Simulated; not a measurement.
Sn, configuration [Kr] 4d10 5s2 5p2. Method: Dirac Kohn-Sham, LDA (Slater exchange, Perdew-Wang correlation), spin-unpolarised, spherical densities, point nucleus; open shells fill j = l - 1/2 first; computed with a radial shooting solver on a logarithmic mesh with Libxc functionals.

Normalised radial functions P(r) = r R(r) (large component), r in bohr:

```
   r/bohr * 4s1/2, o 4d3/2, + 5s1/2 (the largest magnitude, 1.26, reaches the edge; | marks zero, & curves that meet)
 0.001178                             &*
 0.001934                             o+*
  0.00315                             o+ *
 0.005132                             o+  *
 0.008361                             o +   *
  0.01362                             o +   *
  0.02219                             o +  *
  0.03614                             &o
  0.05936                     *     + |  o
  0.09669                   *      +  |     o
   0.1575                             |+ *       o
   0.2566                             |    +    o     *
    0.418                          o*+|
    0.681  *       o           +      |
    1.109         o *                 |   +
    1.822                    o     *  |              +
    2.968                           o *          +
    4.835                             &  +
    7.876                             &
    12.83                             &
     20.9                             &
```

4s1/2: eigenvalue -133.21 eV, 3 radial nodes at r = 0.0364, 0.145, 0.403 bohr, <r> = 0.818 bohr, 90 % of the charge inside 1.19 bohr. 4d3/2: eigenvalue -26.175 eV, 1 radial node at r = 0.386 bohr, <r> = 1.09 bohr, 90 % of the charge inside 1.70 bohr. 5s1/2: eigenvalue -10.574 eV, 4 radial nodes at r = 0.0363, 0.144, 0.390, 0.985 bohr, <r> = 2.39 bohr, 90 % of the charge inside 3.56 bohr.

Cost: the calculation behind this took 0.22 s of wall time on one thread of Intel Xeon Platinum 8259CL. The host was shared with other jobs, which can slow a run.
